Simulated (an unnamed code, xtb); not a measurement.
One start, two levels: Al3Si, start arrangement: planar ring, atoms in the order Al-Si-Al-Al.

```xyz
4

Al    -0.0926     1.2907    -1.1847
Si    -1.6660     0.3023     0.4595
Al     0.0926    -1.2907     1.1847
Al     1.6660    -0.3023    -0.4595
```
Charge 0, spin multiplicity 2.

With GFN2-xTB in xtb the first stationary point (first-order saddle, 119i cm⁻¹; C2v, probably held by the symmetry of the start) lies 10.2 kcal/mol below the start and has a new Al–Al bond across the ring; following the imaginary mode down by a further 0.02 kcal/mol only folds the ring slightly, and the end is nearly planar, 5 bonds (1 Al with 2 neighbours, 2 Al with 3 neighbours, 1 Si with 2 neighbours); point group close to C2v.

Task: What does PBE-D3(BJ)/def2-TZVP, unrestricted as run in the unnamed code give from the same start?

Result: A different structure: the first stationary point (minimum) lies 3.49 kcal/mol below the start; the network of the start is kept, and the end is planar, 4 bonds (3 Al with 2 neighbours, 1 Si with 2 neighbours); point group C2v.
Distances (Å): Al1–Si2 2.375, Al1–Al4 2.568, Si2–Al3 2.375, Al3–Al4 2.568; angles (°): Si2–Al1–Al4 98.4, Al1–Si2–Al3 85.5, Si2–Al3–Al4 98.4, Al1–Al4–Al3 77.7. The multiplicity was held at 2; other spin states were not compared, and one may lie lower.
GFN2-xTB: This xTB method has no spin polarisation; the multiplicity only sets the occupations.
PBE-D3(BJ): Another start of this set ends 0.58 kcal/mol lower at this level (planar, 5 bonds (2 Al with 2 neighbours, 1 Al with 3 neighbours, 1 Si with 3 neighbours); C2v).
PBE-D3(BJ): <S²> = 0.77. Bonds are judged by distance (1.2 times the sum of covalent radii, 1.32 for bridging hydrogen, 1.5 where pieces are held stiffly; atoms across a flat four-ring of two O, N, S or halogen bridges, and doubly bridged s-block atoms, are not joined).
